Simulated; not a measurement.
A set of 12 reactions (hydrolysis), with CCSD(T)/CBS values in kJ/mol:

```tsv
reaction	ΔE
`[F][Zn][GaH2]` + H₂O → `[OH][GaH2]` + `[F][ZnH]`	-12.1
`CC1=NC1` + H₂O → CH₃OH + `C1=NC1`	94.4
`COB(O)O` + H₂O → `OB(O)O` + CH₃OH	5.3
`FC(F)(F)C[O][GaH2]` + H₂O → `OCC(F)(F)F` + `[OH][GaH2]`	7.6
`[Cl][Ge]([Cl])([Cl])[I]` + H₂O → `[OH][Ge]([Cl])([Cl])[Cl]` + HI	44.4
`CC(F)[BH][AlH2]` + H₂O → `[OH][AlH2]` + `BC(C)F`	-139.6
`F[SiH](F)[O][GeH3]` + H₂O → `O[SiH](F)F` + `[OH][GeH3]`	24.5
`C/C=C\[NH][AlH2]` + H₂O → `C/C=C/O` + `[NH2][AlH2]`	23.4
`[GaH2][GaH2]` + H₂O → `[OH][GaH2]` + `[GaH3]`	-25.2
`C[Si](N)(O)F` + H₂O → `N[Si](O)(O)F` + CH₄	-113.9
`SBBCl` + H₂O → `OBCl` + `BS`	-153.8
`[OH][GeH2][CH2][SiH3]` + H₂O → `[OH][GeH2][OH]` + `C[SiH3]`	-36.6
```

Computed with an electronic-structure code on PBE0-D4/def2-TZVP structures; ΔE is electronic, products minus reactants. CCSD(T)/CBS adds triple-zeta CCSD(T) − MP2 to the extrapolated MP2 energy (def2 sets, frozen cores). This one scheme is used for every species. Double bonds are as drawn, so ΔE can hold a change between cis and trans. Functionals use def2-TZVPP. B3LYP here is the variant with VWN-RPA as its local correlation; programs differ in this. Elements past krypton have def2 core potentials. For Ga, Ge, I outer-core shells are correlated without core-valence functions, which leaves a few kJ/mol of doubt a bond. Scalar relativity is left out up to krypton. One conformer a species, not always the lowest. Close contacts that the SMILES don't draw, and that count in the energies: Al···F 2.07 Å in `CC(F)[BH][AlH2]`.

(1) Give the mean, mean absolute and largest difference (level minus CCSD(T)/CBS, kJ/mol) for: PBE-D4, PBE0-D4, B3LYP-D4, ωB97X-V, PBE, r2SCAN, HF/def2-TZVPP, MP2/def2-TZVPP, SCS-MP2/def2-TZVPP, HF/def2-QZVPP, MP2/def2-QZVPP, HF/CBS(def2), MP2/CBS(def2), CCSD/CBS(def2). (Estimate.)

The largest T1 diagnostic in the set is 0.018, for `[F][ZnH]` (customary mark 0.02).

CCSD(T)/CBS is a level of theory with its own doubt, and the functionals carry their triple-zeta basis error, so these figures describe this set and don't rank the functionals.

## Answers

(1) The program gave:
| level | mean | mean absolute | largest |
| --- | --- | --- | --- |
| PBE-D4 | 0.5 | 4.8 | 13.7 |
| PBE0-D4 | 0.6 | 3.5 | 7.3 |
| B3LYP-D4 | -4.1 | 4.1 | -9.9 |
| ωB97X-V | -6.9 | 6.9 | -11.9 |
| PBE | -3.0 | 6.1 | -11.6 |
| r2SCAN | -6.5 | 6.7 | -12.4 |
| HF/def2-TZVPP | -15.7 | 15.7 | -33.2 |
| MP2/def2-TZVPP | -4.8 | 6.2 | -16.2 |
| SCS-MP2/def2-TZVPP | -8.4 | 8.4 | -17.8 |
| HF/def2-QZVPP | -15.6 | 15.7 | -33.4 |
| MP2/def2-QZVPP | -1.9 | 4.8 | -11.5 |
| HF/CBS(def2) | -15.6 | 15.7 | -33.4 |
| MP2/CBS(def2) | 0.3 | 4.3 | 11.2 |
| CCSD/CBS(def2) | -1.1 | 1.6 | -5.0 |

Wall times of runs on species here (2 to 13 atoms): PBE-D4/def2-TZVPP single point (34 runs), 0.25 to 4.1 s each on 2 to 4 threads; B3LYP-D4/def2-TZVPP single point (34 runs), 0.25 to 9.1 s each on 2 to 4 threads; wB97X-V/def2-TZVPP single point (34 runs), 0.5 to 14 s each on 2 to 4 threads; MP2/def2-QZVPP single point (19 runs), 5 to 44 s each on 2 to 4 threads; CCSD(T)/def2-TZVPP single point (32 runs), 0.3 s to 6.3 min each on 2 to 4 threads, plus one NVIDIA H100 GPU for 2 of the runs; PBE0-D4/def2-TZVP vibrational analysis (31 runs), 0.8 s to 4.6 min each on 2 to 4 threads. They ran on various AMD EPYC, Arm Neoverse and Intel Xeon processors (where recorded). Some hosts and some GPUs were shared with other jobs. The program was a development build.
